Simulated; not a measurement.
Correlation energies from several functionals, in hartree. Species: Cn [Rn] 5f14 6d10 7s2; Li+ [He]; Cr [Ar] 3d5 4s1; Eu2+ [Xe] 4f7. Calculated with a radial shooting solver on a logarithmic mesh with Libxc functionals: non-relativistic Kohn-Sham, exchange-only LDA, spin-polarised, spherical densities, point nucleus. Every spin shell is full or empty, so the densities are truly spherical. Functionals are evaluated on that one density, not self-consistently.

| functional | Cn | Li+ | Cr | Eu2+ |
|---|---|---|---|---|
| PW92 | -12.201 | -0.13341 | -1.9337 | -6.1100 |
| VWN5 | -12.248 | -0.13405 | -1.9434 | -6.1363 |
| Wigner | -6.0860 | -0.10121 | -1.1068 | -3.2194 |
| PBE | -7.4162 | -0.044064 | -0.98016 | -3.4872 |
| P86 | -8.2904 | -0.044601 | -1.1137 | -3.9356 |
| TPSS | -7.4112 | -0.045180 | -0.98002 | -3.4882 |
| revTPSS | -7.4633 | -0.047931 | -0.99888 | -3.5228 |
| SCAN | -7.4754 | -0.040152 | -0.99025 | -3.5190 |
| B95 | -9.2830 | -0.049650 | -1.1509 | -4.3093 |

Time and hardware: 4 timed runs behind this took 0.06 to 0.39 s of wall time each, on one thread (processor not recorded).
